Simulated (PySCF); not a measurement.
Ranking problems on computed properties.

All species are isolated and taken at one optimised geometry, non-relativistic unless stated. Electronic properties by PySCF.

The conformers computed, where there is a choice (atom-mapped SMILES and torsion angles):
- `[CH3:1][CH2:2][P@@:3]([CH3:4])(=[O:5])[n:6]1[cH:7][cH:8][cH:9][cH:10]1`: C1–C2–P3–C4 -74°, C2–P3–N6–C7 56°
- `[CH3:1][C@@H:2]1[C@H:3]([NH2:4])[CH2:5][C@H:6]1[F:7]`: H–N4–C3–C2 -177°, H–N4–C3–C2 -57°
- `[CH:1]#[C:2][CH2:3][CH2:4][SiH2:5][S:6][CH2:7][CH3:8]`: C2–C3–C4–Si5 64°, C3–C4–Si5–S6 176°, C4–Si5–S6–C7 -177°, Si5–S6–C7–C8 179°
- `[CH3:1][CH2:2][c:3]1[cH:4][p:5][c:6]([N:7]([CH3:8])[CH3:9])[o:10]1`: C1–C2–C3–C4 -4°, P5–C6–N7–C8 -162°
- `[CH3:1][CH2:2][PH2+:3][c:4]1[cH:5][cH:6][s:7][cH:8]1`: C1–C2–P3–C4 180°, C2–P3–C4–C5 86°
- `[O:1]=[C:2]1[CH:3]=[C:4]([CH:5]2[CH2:6][CH2:7]2)[C:8](=[O:9])[CH2:10]1`: C3–C4–C5–C6 35°
- `[CH3:1][CH2:2][C@@H:3]1[C@H:4]([CH:5]([CH3:6])[CH3:7])[P@@H:8]1=[S:9]`: C1–C2–C3–C4 160°, C3–C4–C5–C6 -158°
- `[CH3:1][O:2][SiH:3]([O:4][CH3:5])[C:6]([CH3:7])=[O:8]`: C1–O2–Si3–O4 -167°, O2–Si3–O4–C5 -60°, O2–Si3–C6–C7 -128°

The conformers of `C=CCP(CC)CSC` and `CC(=O)[C@@H](S)CC[SiH2]O` aren't listed.

(1) Rank by smallest rotational constant, highest first (GFN2-xTB).
A. `CC#CC#CC#N`
B. `CCc1cpc(N(C)C)o1`
C. `CC[P@@](C)(=O)n1cccc1`
D. `C#C[C@@H]1C=C1C#N`
E. `C#CCC[SiH2]SCC`
F. `CC[PH2+]c1ccsc1`
G. `C[C@@H]1[C@H](N)C[C@H]1F`

(2) Rank by dipole moment, lowest first (PBE0/pcSseg-1 at GFN2-xTB geometries).
A. `CC#CC#CC#N`
B. `C#CCC[SiH2]SCC`
C. `CC[C@@H]1[C@H](C(C)C)[P@@H]1=S`
D. `C[C@@H]1[C@H](N)C[C@H]1F`
E. `O=C1C=C(C2CC2)C(=O)C1`

(3) Rank by HOMO–LUMO gap, highest first (PBE0/pcSseg-1 at GFN2-xTB geometries).
A. `CCc1cpc(N(C)C)o1`
B. `CC[C@@H]1[C@H](C(C)C)[P@@H]1=S`
C. `C#CCC[SiH2]SCC`
D. `C[C@@H]1[C@H](N)C[C@H]1F`
E. `CO[SiH](OC)C(=O)C`
F. `CC(=O)[C@@H](S)CC[SiH2]O`
G. `C=CCP(CC)CSC`
H. `O=C1C=C(C2CC2)C(=O)C1`

(4) Rank by HOMO energy, lowest first (PBE0/pcSseg-1 at GFN2-xTB geometries).
A. `CCc1cpc(N(C)C)o1`
B. `CC[C@@H]1[C@H](C(C)C)[P@@H]1=S`
C. `CC#CC#CC#N`
D. `O=C1C=C(C2CC2)C(=O)C1`
E. `CC[PH2+]C1=CSC=C1`

(5) By how much do the two ends of that ranking differ?

Answers

(1) G (1.593 GHz), D (1.408 GHz), A (0.789 GHz), C (0.732 GHz), F (0.615 GHz), B (0.558 GHz), E (0.483 GHz).

(2) B (1.01 D), D (1.81 D), E (3.00 D), C (4.06 D), A (6.51 D).

(3) D (7.95 eV), C (6.94 eV), B (6.50 eV), G (6.30 eV), F (6.19 eV), E (5.62 eV), A (5.34 eV), H (4.71 eV).

(4) E (-11.35 eV), C (-7.82 eV), D (-7.31 eV), B (-6.29 eV), A (-5.17 eV).

(5) By 6.18 eV, between `CCc1cpc(N(C)C)o1` and `CC[PH2+]c1ccsc1`.

Cost: 12 timed runs behind this (PBE0/pcSseg-1 NMR shielding; inputs of 10 to 24 atoms) took 11 s to 3.2 min of wall time each (median 67 s), on one thread of various AMD EPYC, Arm Neoverse and Intel Xeon processors (where recorded). Some hosts were shared with other jobs, which can slow a run.
